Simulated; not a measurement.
# Molecular dynamics of CH$_{5}$FOSSi

Input:

```yaml
crystal:
  periodic: [false, false, false]
  atoms:
    - { symbol: C, position_ang: [-1.359972, 0.936006, -0.750941] }
    - { symbol: S, position_ang: [-0.743096, -0.789058, -0.782505] }
    - { symbol: Si, position_ang: [1.009077, -0.427295, 0.425019] }
    - { symbol: O, position_ang: [1.958832, -1.851086, 0.62252] }
    - { symbol: F, position_ang: [0.53322, 0.146506, 1.904994] }
    - { symbol: H, position_ang: [-2.305981, 0.973891, -1.322284] }
    - { symbol: H, position_ang: [-0.656036, 1.65211, -1.221855] }
    - { symbol: H, position_ang: [-1.574996, 1.294608, 0.276047] }
    - { symbol: H, position_ang: [1.924414, 0.54472, -0.182063] }
    - { symbol: H, position_ang: [1.297639, -2.5314, 1.034068] }
basis:
  gaussian: { orbitals: STO-3G }
hamiltonian:
  xc: pbe
  dispersion: d4
md:
  timestep: 0.25
  n_steps: 257
  ensemble: nve
  temperature: 200.0
  initial_velocities: maxwell_boltzmann
  seed: 669787
```

Command:

```bash
$ dft run input.yaml --threads 1 --pin off --max-ram 2048MiB --backend cpu --events-out ev --progress --plain --runs-dir out
```

It starts from a relaxed structure.

Output, in part (one step line in 3, the closing report, with atoms numbered from 0):

```
md step     0: t =     0.00 fs  T =   200.0 K  F+E_penalty+E_count = -24288.97706917 eV  E_kin = 0.206816 eV  conserved = -24288.77025317 eV  (23 SCF iters)
md step     3: t =     0.75 fs  T =   196.0 K  F+E_penalty+E_count = -24288.97294429 eV  E_kin = 0.202704 eV  conserved = -24288.77024041 eV  (20 SCF iters)
md step     6: t =     1.50 fs  T =   185.7 K  F+E_penalty+E_count = -24288.96226084 eV  E_kin = 0.192045 eV  conserved = -24288.77021621 eV  (20 SCF iters)
md step     9: t =     2.25 fs  T =   172.2 K  F+E_penalty+E_count = -24288.94829352 eV  E_kin = 0.178098 eV  conserved = -24288.77019589 eV  (20 SCF iters)
md step    12: t =     3.00 fs  T =   158.4 K  F+E_penalty+E_count = -24288.93393442 eV  E_kin = 0.163748 eV  conserved = -24288.77018685 eV  (20 SCF iters)
md step    15: t =     3.75 fs  T =   145.5 K  F+E_penalty+E_count = -24288.92063090 eV  E_kin = 0.150445 eV  conserved = -24288.77018636 eV  (20 SCF iters)
md step    18: t =     4.50 fs  T =   133.9 K  F+E_penalty+E_count = -24288.90866656 eV  E_kin = 0.138480 eV  conserved = -24288.77018702 eV  (21 SCF iters)
md step    21: t =     5.25 fs  T =   123.7 K  F+E_penalty+E_count = -24288.89813296 eV  E_kin = 0.127950 eV  conserved = -24288.77018333 eV  (20 SCF iters)
md step    24: t =     6.00 fs  T =   115.6 K  F+E_penalty+E_count = -24288.88972874 eV  E_kin = 0.119556 eV  conserved = -24288.77017311 eV  (20 SCF iters)
md step    27: t =     6.75 fs  T =   110.9 K  F+E_penalty+E_count = -24288.88483452 eV  E_kin = 0.114671 eV  conserved = -24288.77016349 eV  (20 SCF iters)
md step    30: t =     7.50 fs  T =   110.8 K  F+E_penalty+E_count = -24288.88472683 eV  E_kin = 0.114564 eV  conserved = -24288.77016241 eV  (21 SCF iters)
md step    33: t =     8.25 fs  T =   115.4 K  F+E_penalty+E_count = -24288.88946342 eV  E_kin = 0.119290 eV  conserved = -24288.77017353 eV  (21 SCF iters)
md step    36: t =     9.00 fs  T =   123.0 K  F+E_penalty+E_count = -24288.89742798 eV  E_kin = 0.127237 eV  conserved = -24288.77019126 eV  (21 SCF iters)
md step    39: t =     9.75 fs  T =   131.4 K  F+E_penalty+E_count = -24288.90609095 eV  E_kin = 0.135885 eV  conserved = -24288.77020568 eV  (21 SCF iters)
md step    42: t =    10.50 fs  T =   138.4 K  F+E_penalty+E_count = -24288.91332369 eV  E_kin = 0.143111 eV  conserved = -24288.77021223 eV  (21 SCF iters)
md step    45: t =    11.25 fs  T =   143.0 K  F+E_penalty+E_count = -24288.91806372 eV  E_kin = 0.147850 eV  conserved = -24288.77021376 eV  (21 SCF iters)
md step    48: t =    12.00 fs  T =   144.9 K  F+E_penalty+E_count = -24288.92001336 eV  E_kin = 0.149799 eV  conserved = -24288.77021446 eV  (20 SCF iters)
md step    51: t =    12.75 fs  T =   144.0 K  F+E_penalty+E_count = -24288.91911261 eV  E_kin = 0.148898 eV  conserved = -24288.77021479 eV  (20 SCF iters)
md step    54: t =    13.50 fs  T =   140.4 K  F+E_penalty+E_count = -24288.91541581 eV  E_kin = 0.145202 eV  conserved = -24288.77021344 eV  (21 SCF iters)
md step    57: t =    14.25 fs  T =   134.4 K  F+E_penalty+E_count = -24288.90922169 eV  E_kin = 0.139012 eV  conserved = -24288.77021000 eV  (21 SCF iters)
md step    60: t =    15.00 fs  T =   126.6 K  F+E_penalty+E_count = -24288.90109158 eV  E_kin = 0.130886 eV  conserved = -24288.77020585 eV  (22 SCF iters)
md step    63: t =    15.75 fs  T =   117.5 K  F+E_penalty+E_count = -24288.89174802 eV  E_kin = 0.121548 eV  conserved = -24288.77019992 eV  (21 SCF iters)
md step    66: t =    16.50 fs  T =   108.2 K  F+E_penalty+E_count = -24288.88202950 eV  E_kin = 0.111836 eV  conserved = -24288.77019310 eV  (21 SCF iters)
md step    69: t =    17.25 fs  T =    99.3 K  F+E_penalty+E_count = -24288.87283894 eV  E_kin = 0.102652 eV  conserved = -24288.77018700 eV  (23 SCF iters)
md step    72: t =    18.00 fs  T =    91.6 K  F+E_penalty+E_count = -24288.86494401 eV  E_kin = 0.094760 eV  conserved = -24288.77018381 eV  (21 SCF iters)
md step    75: t =    18.75 fs  T =    85.6 K  F+E_penalty+E_count = -24288.85871526 eV  E_kin = 0.088531 eV  conserved = -24288.77018426 eV  (22 SCF iters)
md step    78: t =    19.50 fs  T =    81.1 K  F+E_penalty+E_count = -24288.85404229 eV  E_kin = 0.083855 eV  conserved = -24288.77018749 eV  (21 SCF iters)
md step    81: t =    20.25 fs  T =    77.6 K  F+E_penalty+E_count = -24288.85044788 eV  E_kin = 0.080256 eV  conserved = -24288.77019202 eV  (22 SCF iters)
md step    84: t =    21.00 fs  T =    74.6 K  F+E_penalty+E_count = -24288.84730241 eV  E_kin = 0.077107 eV  conserved = -24288.77019514 eV  (21 SCF iters)
md step    87: t =    21.75 fs  T =    71.6 K  F+E_penalty+E_count = -24288.84422047 eV  E_kin = 0.074028 eV  conserved = -24288.77019295 eV  (21 SCF iters)
md step    90: t =    22.50 fs  T =    69.0 K  F+E_penalty+E_count = -24288.84156797 eV  E_kin = 0.071383 eV  conserved = -24288.77018461 eV  (21 SCF iters)
md step    93: t =    23.25 fs  T =    68.0 K  F+E_penalty+E_count = -24288.84053201 eV  E_kin = 0.070356 eV  conserved = -24288.77017570 eV  (21 SCF iters)
md step    96: t =    24.00 fs  T =    69.8 K  F+E_penalty+E_count = -24288.84235345 eV  E_kin = 0.072179 eV  conserved = -24288.77017475 eV  (21 SCF iters)
md step    99: t =    24.75 fs  T =    74.5 K  F+E_penalty+E_count = -24288.84717718 eV  E_kin = 0.076991 eV  conserved = -24288.77018583 eV  (21 SCF iters)
md step   102: t =    25.50 fs  T =    80.6 K  F+E_penalty+E_count = -24288.85350861 eV  E_kin = 0.083304 eV  conserved = -24288.77020419 eV  (21 SCF iters)
md step   105: t =    26.25 fs  T =    85.7 K  F+E_penalty+E_count = -24288.85886112 eV  E_kin = 0.088642 eV  conserved = -24288.77021887 eV  (21 SCF iters)
md step   108: t =    27.00 fs  T =    88.0 K  F+E_penalty+E_count = -24288.86121305 eV  E_kin = 0.090992 eV  conserved = -24288.77022140 eV  (22 SCF iters)
md step   111: t =    27.75 fs  T =    87.0 K  F+E_penalty+E_count = -24288.86016079 eV  E_kin = 0.089948 eV  conserved = -24288.77021242 eV  (21 SCF iters)
md step   114: t =    28.50 fs  T =    83.8 K  F+E_penalty+E_count = -24288.85681066 eV  E_kin = 0.086609 eV  conserved = -24288.77020199 eV  (21 SCF iters)
md step   117: t =    29.25 fs  T =    79.6 K  F+E_penalty+E_count = -24288.85249104 eV  E_kin = 0.082291 eV  conserved = -24288.77020000 eV  (21 SCF iters)
md step   120: t =    30.00 fs  T =    74.7 K  F+E_penalty+E_count = -24288.84745813 eV  E_kin = 0.077251 eV  conserved = -24288.77020717 eV  (21 SCF iters)
md step   123: t =    30.75 fs  T =    68.3 K  F+E_penalty+E_count = -24288.84080937 eV  E_kin = 0.070595 eV  conserved = -24288.77021425 eV  (21 SCF iters)
md step   126: t =    31.50 fs  T =    59.4 K  F+E_penalty+E_count = -24288.83168632 eV  E_kin = 0.061475 eV  conserved = -24288.77021086 eV  (21 SCF iters)
md step   129: t =    32.25 fs  T =    48.8 K  F+E_penalty+E_count = -24288.82063310 eV  E_kin = 0.050438 eV  conserved = -24288.77019483 eV  (21 SCF iters)
md step   132: t =    33.00 fs  T =    38.4 K  F+E_penalty+E_count = -24288.80986979 eV  E_kin = 0.039696 eV  conserved = -24288.77017419 eV  (20 SCF iters)
md step   135: t =    33.75 fs  T =    31.0 K  F+E_penalty+E_count = -24288.80223054 eV  E_kin = 0.032070 eV  conserved = -24288.77016061 eV  (20 SCF iters)
md step   138: t =    34.50 fs  T =    28.5 K  F+E_penalty+E_count = -24288.79959177 eV  E_kin = 0.029431 eV  conserved = -24288.77016091 eV  (19 SCF iters)
md step   141: t =    35.25 fs  T =    30.7 K  F+E_penalty+E_count = -24288.80193778 eV  E_kin = 0.031765 eV  conserved = -24288.77017256 eV  (22 SCF iters)
md step   144: t =    36.00 fs  T =    36.3 K  F+E_penalty+E_count = -24288.80771491 eV  E_kin = 0.037529 eV  conserved = -24288.77018541 eV  (21 SCF iters)
md step   147: t =    36.75 fs  T =    43.5 K  F+E_penalty+E_count = -24288.81518832 eV  E_kin = 0.044998 eV  conserved = -24288.77019011 eV  (20 SCF iters)
md step   150: t =    37.50 fs  T =    51.7 K  F+E_penalty+E_count = -24288.82368147 eV  E_kin = 0.053495 eV  conserved = -24288.77018668 eV  (20 SCF iters)
md step   153: t =    38.25 fs  T =    61.3 K  F+E_penalty+E_count = -24288.83354315 eV  E_kin = 0.063358 eV  conserved = -24288.77018555 eV  (20 SCF iters)
md step   156: t =    39.00 fs  T =    72.1 K  F+E_penalty+E_count = -24288.84479177 eV  E_kin = 0.074595 eV  conserved = -24288.77019680 eV  (21 SCF iters)
md step   159: t =    39.75 fs  T =    82.8 K  F+E_penalty+E_count = -24288.85582118 eV  E_kin = 0.085602 eV  conserved = -24288.77021868 eV  (21 SCF iters)
md step   162: t =    40.50 fs  T =    90.4 K  F+E_penalty+E_count = -24288.86367311 eV  E_kin = 0.093435 eV  conserved = -24288.77023767 eV  (21 SCF iters)
md step   165: t =    41.25 fs  T =    92.4 K  F+E_penalty+E_count = -24288.86582560 eV  E_kin = 0.095585 eV  conserved = -24288.77024056 eV  (21 SCF iters)
md step   168: t =    42.00 fs  T =    88.7 K  F+E_penalty+E_count = -24288.86193268 eV  E_kin = 0.091707 eV  conserved = -24288.77022559 eV  (21 SCF iters)
md step   171: t =    42.75 fs  T =    81.1 K  F+E_penalty+E_count = -24288.85407245 eV  E_kin = 0.083870 eV  conserved = -24288.77020265 eV  (21 SCF iters)
md step   174: t =    43.50 fs  T =    72.7 K  F+E_penalty+E_count = -24288.84539869 eV  E_kin = 0.075213 eV  conserved = -24288.77018550 eV  (21 SCF iters)
md step   177: t =    44.25 fs  T =    65.8 K  F+E_penalty+E_count = -24288.83825199 eV  E_kin = 0.068069 eV  conserved = -24288.77018258 eV  (21 SCF iters)
md step   180: t =    45.00 fs  T =    60.8 K  F+E_penalty+E_count = -24288.83304838 eV  E_kin = 0.062857 eV  conserved = -24288.77019094 eV  (20 SCF iters)
md step   183: t =    45.75 fs  T =    56.6 K  F+E_penalty+E_count = -24288.82867683 eV  E_kin = 0.058478 eV  conserved = -24288.77019913 eV  (20 SCF iters)
md step   186: t =    46.50 fs  T =    52.1 K  F+E_penalty+E_count = -24288.82405435 eV  E_kin = 0.053858 eV  conserved = -24288.77019655 eV  (20 SCF iters)
md step   189: t =    47.25 fs  T =    47.7 K  F+E_penalty+E_count = -24288.81954048 eV  E_kin = 0.049357 eV  conserved = -24288.77018307 eV  (20 SCF iters)
md step   192: t =    48.00 fs  T =    45.2 K  F+E_penalty+E_count = -24288.81693584 eV  E_kin = 0.046766 eV  conserved = -24288.77016939 eV  (20 SCF iters)
md step   195: t =    48.75 fs  T =    46.3 K  F+E_penalty+E_count = -24288.81807500 eV  E_kin = 0.047909 eV  conserved = -24288.77016611 eV  (20 SCF iters)
md step   198: t =    49.50 fs  T =    51.5 K  F+E_penalty+E_count = -24288.82341310 eV  E_kin = 0.053239 eV  conserved = -24288.77017419 eV  (20 SCF iters)
md step   201: t =    50.25 fs  T =    59.6 K  F+E_penalty+E_count = -24288.83186639 eV  E_kin = 0.061680 eV  conserved = -24288.77018671 eV  (21 SCF iters)
md step   204: t =    51.00 fs  T =    69.2 K  F+E_penalty+E_count = -24288.84173744 eV  E_kin = 0.071541 eV  conserved = -24288.77019642 eV  (21 SCF iters)
md step   207: t =    51.75 fs  T =    78.8 K  F+E_penalty+E_count = -24288.85166981 eV  E_kin = 0.081469 eV  conserved = -24288.77020040 eV  (21 SCF iters)
md step   210: t =    52.50 fs  T =    87.8 K  F+E_penalty+E_count = -24288.86096559 eV  E_kin = 0.090763 eV  conserved = -24288.77020238 eV  (21 SCF iters)
md step   213: t =    53.25 fs  T =    95.9 K  F+E_penalty+E_count = -24288.86933171 eV  E_kin = 0.099127 eV  conserved = -24288.77020461 eV  (21 SCF iters)
md step   216: t =    54.00 fs  T =   102.8 K  F+E_penalty+E_count = -24288.87648408 eV  E_kin = 0.106276 eV  conserved = -24288.77020762 eV  (22 SCF iters)
md step   219: t =    54.75 fs  T =   108.1 K  F+E_penalty+E_count = -24288.88197113 eV  E_kin = 0.111762 eV  conserved = -24288.77020930 eV  (21 SCF iters)
md step   222: t =    55.50 fs  T =   111.3 K  F+E_penalty+E_count = -24288.88534168 eV  E_kin = 0.115132 eV  conserved = -24288.77021001 eV  (20 SCF iters)
md step   225: t =    56.25 fs  T =   112.4 K  F+E_penalty+E_count = -24288.88641248 eV  E_kin = 0.116204 eV  conserved = -24288.77020857 eV  (21 SCF iters)
md step   228: t =    57.00 fs  T =   111.3 K  F+E_penalty+E_count = -24288.88530192 eV  E_kin = 0.115095 eV  conserved = -24288.77020703 eV  (21 SCF iters)
md step   231: t =    57.75 fs  T =   108.3 K  F+E_penalty+E_count = -24288.88221096 eV  E_kin = 0.112005 eV  conserved = -24288.77020598 eV  (21 SCF iters)
md step   234: t =    58.50 fs  T =   103.6 K  F+E_penalty+E_count = -24288.87737309 eV  E_kin = 0.107170 eV  conserved = -24288.77020271 eV  (21 SCF iters)
md step   237: t =    59.25 fs  T =    97.8 K  F+E_penalty+E_count = -24288.87137928 eV  E_kin = 0.101185 eV  conserved = -24288.77019468 eV  (21 SCF iters)
md step   240: t =    60.00 fs  T =    92.1 K  F+E_penalty+E_count = -24288.86545223 eV  E_kin = 0.095268 eV  conserved = -24288.77018392 eV  (21 SCF iters)
md step   243: t =    60.75 fs  T =    88.0 K  F+E_penalty+E_count = -24288.86114477 eV  E_kin = 0.090969 eV  conserved = -24288.77017594 eV  (21 SCF iters)
md step   246: t =    61.50 fs  T =    86.5 K  F+E_penalty+E_count = -24288.85959552 eV  E_kin = 0.089421 eV  conserved = -24288.77017459 eV  (21 SCF iters)
md step   249: t =    62.25 fs  T =    87.9 K  F+E_penalty+E_count = -24288.86103229 eV  E_kin = 0.090854 eV  conserved = -24288.77017823 eV  (24 SCF iters)
md step   252: t =    63.00 fs  T =    91.7 K  F+E_penalty+E_count = -24288.86498121 eV  E_kin = 0.094799 eV  conserved = -24288.77018187 eV  (21 SCF iters)
md step   255: t =    63.75 fs  T =    97.4 K  F+E_penalty+E_count = -24288.87093489 eV  E_kin = 0.100753 eV  conserved = -24288.77018179 eV  (21 SCF iters)
md step   257: t =    64.25 fs  T =   102.3 K  F+E_penalty+E_count = -24288.87597416 eV  E_kin = 0.105794 eV  conserved = -24288.77017999 eV  (23 SCF iters)
Total energy: -24288.87599625 eV, -892.5997292709 hartree
Atom 0 at    -1.467944     0.877922    -0.676745 Å, force     0.129139     0.090043     0.316306 eV/Å
Atom 1 at    -0.692760    -0.777802    -0.835222 Å, force    -0.064105     0.036913     0.006476 eV/Å
Atom 2 at     1.016390    -0.415513     0.420189 Å, force     0.908655     0.424929    -0.027450 eV/Å
Atom 3 at     1.868088    -1.898281     0.689456 Å, force    -0.618021    -0.001784    -0.241099 eV/Å
Atom 4 at     0.610377     0.201690     1.897907 Å, force    -0.259084     0.087252     0.046741 eV/Å
Atom 5 at    -2.319813     0.913626    -1.389816 Å, force     0.252953     0.200163     0.103727 eV/Å
Atom 6 at    -0.738714     1.697253    -0.892571 Å, force    -0.406873    -0.172721    -0.160463 eV/Å
Atom 7 at    -1.870397     1.062730     0.349009 Å, force     0.047625    -0.077568    -0.273800 eV/Å
Atom 8 at     2.038507     0.502328    -0.139944 Å, force    -0.344321    -0.090072     0.027817 eV/Å
Atom 9 at     1.043346    -2.527175     0.655563 Å, force     0.354033    -0.497155     0.201743 eV/Å
Dipole moment:    -0.214204     0.097767    -0.034536 e Å
```

The run went to its last step. The conserved energy stayed within 0.0094 meV per atom of its start (net change 0.0073 meV per atom), so the integration is sound. A run of 0.064 ps of so small a system gives no equilibrium averages. Limits of this set-up: minimal basis.

The same pairs are bonded in the first frame and the last. Pairs count as bonded within 1.25 times the sum of covalent radii (0.12 Å more for H–H).

Last frame:

```xyz
10
Properties=species:S:1:pos:R:3
C -1.468 0.878 -0.677
S -0.693 -0.778 -0.835
Si 1.016 -0.415 0.420
O 1.868 -1.898 0.690
F 0.610 0.202 1.898
H -2.320 0.914 -1.390
H -0.739 1.697 -0.893
H -1.870 1.063 0.349
H 2.038 0.502 -0.140
H 1.043 -2.527 0.656
```

Time of the run: 13 min on 1 thread of Arm Neoverse N1 (shared host), peak memory 0.092 GiB.
